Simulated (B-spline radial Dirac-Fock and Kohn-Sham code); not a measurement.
## Core and valence levels of Db³⁺

System: Db³⁺ in the configuration [Rn] 5f14 6d2 (predicted ground configuration); nuclear rms radius 5.9599 fm (A = 268).

Method: Dirac-Fock (average of configuration) total-energy differences with a finite nucleus, the Breit interaction including its frequency dependence, and self-energy and vacuum-polarisation corrections. Computed with a B-spline atomic structure program. Correlation and solid-state effects are left out. Energies are counted from the vacuum level.

All terms are in eV, carry their sign (relaxation lowers the binding energy) and add up to the binding energy; ⟨r⟩ is the mean radius of the orbital in the initial state.

| subshell | −ε (Koopmans) | relaxation | Gaunt | retardation | self-energy | vacuum polarisation | binding energy | ⟨r⟩ (bohr) |
| --- | --- | --- | --- | --- | --- | --- | --- | --- |
| K (1s) | 162066.5 | -120.86 | -854.79 | 83.21 | -600.32 | 186.03 | 160759.8 | 0.011 |
| L1 (2s) | 32171.3 | -72.56 | -112.76 | 9.34 | -108.64 | 33.41 | 31920.1 | 0.045 |
| L2 (2p1/2) | 31165.0 | -79.66 | -187.27 | 15.22 | -18.23 | 6.48 | 30901.5 | 0.036 |
| L3 (2p3/2) | 23587.2 | -70.10 | -108.35 | 27.98 | -10.05 | -0.90 | 23425.8 | 0.048 |
| M1 (3s) | 8572.9 | -42.62 | -23.90 | 2.14 | -25.44 | 8.01 | 8491.1 | 0.119 |
| M2 (3p1/2) | 8106.6 | -44.68 | -38.78 | 2.45 | -5.00 | 1.74 | 8022.4 | 0.111 |
| M3 (3p3/2) | 6287.2 | -39.39 | -21.84 | 5.95 | -2.87 | -0.28 | 6228.8 | 0.133 |
| M4 (3d3/2) | 5573.3 | -43.71 | -16.93 | 1.77 | 1.36 | -0.32 | 5515.4 | 0.114 |
| M5 (3d5/2) | 5240.5 | -42.12 | -12.02 | 1.92 | 0.56 | -0.29 | 5188.5 | 0.120 |
| N1 (4s) | 2422.6 | -21.76 | -6.00 | 0.55 | -7.12 | 2.26 | 2390.6 | 0.257 |
| N2 (4p1/2) | 2201.5 | -22.13 | -9.78 | 0.57 | -1.29 | 0.48 | 2169.4 | 0.253 |
| N3 (4p3/2) | 1691.7 | -19.31 | -4.92 | 1.52 | -0.72 | -0.10 | 1668.1 | 0.293 |
| N4 (4d3/2) | 1347.3 | -19.91 | -3.12 | 0.27 | 0.41 | -0.10 | 1324.9 | 0.285 |
| N5 (4d5/2) | 1259.3 | -19.15 | -1.89 | 0.32 | 0.21 | -0.09 | 1238.7 | 0.297 |
| N6 (4f5/2) | 806.3 | -20.56 | -0.30 | -0.12 | 0.41 | -0.08 | 785.7 | 0.277 |
| N7 (4f7/2) | 781.5 | -20.15 | 0.27 | -0.10 | 0.31 | -0.07 | 761.7 | 0.283 |
| O1 (5s) | 620.7 | -9.77 | -1.49 | 0.13 | -1.97 | 0.63 | 608.3 | 0.520 |
| O2 (5p1/2) | 524.8 | -9.47 | -2.38 | 0.12 | -0.32 | 0.13 | 512.8 | 0.533 |
| O3 (5p3/2) | 388.4 | -7.71 | -1.05 | 0.37 | -0.16 | -0.03 | 379.9 | 0.613 |
| O4 (5d3/2) | 246.7 | -6.91 | -0.47 | 0.03 | 0.12 | -0.03 | 239.5 | 0.663 |
| O5 (5d5/2) | 226.3 | -6.43 | -0.19 | 0.05 | 0.07 | -0.03 | 219.8 | 0.690 |
| O6 (5f5/2) | 63.01 | -4.48 | 0.14 | -0.04 | 0.07 | -0.01 | 58.69 | 0.877 |
| O7 (5f7/2) | 59.45 | -4.24 | 0.22 | -0.04 | 0.06 | -0.01 | 55.45 | 0.902 |
| P1 (6s) | 124.9 | -2.24 | -0.28 | 0.02 | -0.43 | 0.14 | 122.1 | 1.126 |
| P2 (6p1/2) | 91.78 | -1.94 | -0.41 | 0.01 | -0.06 | 0.02 | 89.41 | 1.220 |
| P3 (6p3/2) | 66.46 | -1.19 | -0.14 | 0.06 | -0.02 | -0.01 | 65.17 | 1.464 |
| P4,5 (6d) | 31.84 | -0.38 | 0.00 | 0.00 | 0.01 | 0.00 | 31.46 | 2.111 |

For the deepest level, K (1s), the Breit terms make up -0.480 % of the binding energy, QED -0.258 % and orbital relaxation -0.075 %.

Going to the tabulated ground configuration of the next ion removes an electron from P4,5 (6d), computed at 31.46 eV. NIST lists 33 ± 1.7 eV as the ionisation energy of this species (theoretical), +1.54 eV from the computed value, within the stated uncertainty.
